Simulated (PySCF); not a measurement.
Molecule: SMILES [BH3-][PH+](C)C, C2H10BP.

Molfile (atoms numbered from 1):
```
C2H10BP
     RDKit          3D

 14 13  0  0  0  0  0  0  0  0999 V2000
   -1.6356   -0.8878   -0.1335 B   0  0  0  0  0  0  0  0  0  0  0  0
   -0.1249    0.1632   -0.6324 P   0  0  0  0  0  0  0  0  0  0  0  0
   -0.1355    1.8596    0.0301 C   0  0  0  0  0  0  0  0  0  0  0  0
    1.4856   -0.5357   -0.1481 C   0  0  0  0  0  0  0  0  0  0  0  0
   -1.5637   -0.8955    1.0910 H   0  0  0  0  0  0  0  0  0  0  0  0
   -2.6096   -0.2842   -0.5611 H   0  0  0  0  0  0  0  0  0  0  0  0
   -1.4607   -1.9860   -0.6404 H   0  0  0  0  0  0  0  0  0  0  0  0
    0.0456    0.3818   -2.0242 H   0  0  0  0  0  0  0  0  0  0  0  0
    0.7628    2.4248   -0.2556 H   0  0  0  0  0  0  0  0  0  0  0  0
   -1.0318    2.3780   -0.3379 H   0  0  0  0  0  0  0  0  0  0  0  0
   -0.2021    1.8002    1.1265 H   0  0  0  0  0  0  0  0  0  0  0  0
    1.4846   -0.6841    0.9418 H   0  0  0  0  0  0  0  0  0  0  0  0
    1.6036   -1.5184   -0.6261 H   0  0  0  0  0  0  0  0  0  0  0  0
    2.3242    0.1150   -0.4312 H   0  0  0  0  0  0  0  0  0  0  0  0
  1  2  1  0
  2  3  1  0
  2  4  1  0
  1  5  1  0
  1  6  1  0
  1  7  1  0
  2  8  1  0
  3  9  1  0
  3 10  1  0
  3 11  1  0
  4 12  1  0
  4 13  1  0
  4 14  1  0
M  CHG  2   1  -1   2   1
M  END
```

Geometry PBE0-D3(BJ)/def2-SVP throughout; GIAO in PySCF, gas phase, one conformer, non-relativistic; equivalent atoms averaged; functional PBE0.

(1) How do the absolute shieldings σ depend on the basis set? (ppm; last column core-seconds on 1 thread of an Arm Neoverse V1, shared host)

(2) Which nucleus moves most, in ppm?

(3) Taking the largest basis, cc-pVTZ (264 functions), as the yardstick, rank the others by their worst heavy-atom deviation.

## Answers

(1) 
```
  basis set  functions     B1     P2  C3/C4     H8  H5/H6/H7  H9/H10/H11/H12/H13/H14  core-s
   pcSseg-0         60  149.8  453.7  184.0  28.62     31.12                   31.83       4
    cc-pVDZ        110  155.7  430.4  186.5  26.63     30.44                   30.13     7.7
aug-cc-pVDZ        186  152.6  428.0  184.4  26.56     30.47                   30.15      15
   IGLO-III        249  145.9  342.4  173.2  26.36     30.49                   30.17      22
    cc-pVTZ        264  149.6  369.6  177.1  26.40     30.47                   30.09      25
```

(2) P2 (phosphorus bonded to 2 C, B, H): from 342.4 ppm with IGLO-III to 453.7 ppm with pcSseg-0. The smallest spread is 0.68 ppm, at H5/H6/H7. Proton shifts span only some 12 ppm, so a few tenths of a ppm matter as much there as several ppm in carbon.

(3) IGLO-III 27.2 ppm (249 functions), aug-cc-pVDZ 58.3 ppm (186 functions), cc-pVDZ 60.7 ppm (110 functions), pcSseg-0 84.0 ppm (60 functions).

A small basis that lands close on one nucleus may do so by chance; judge by the trend and by all nuclei.
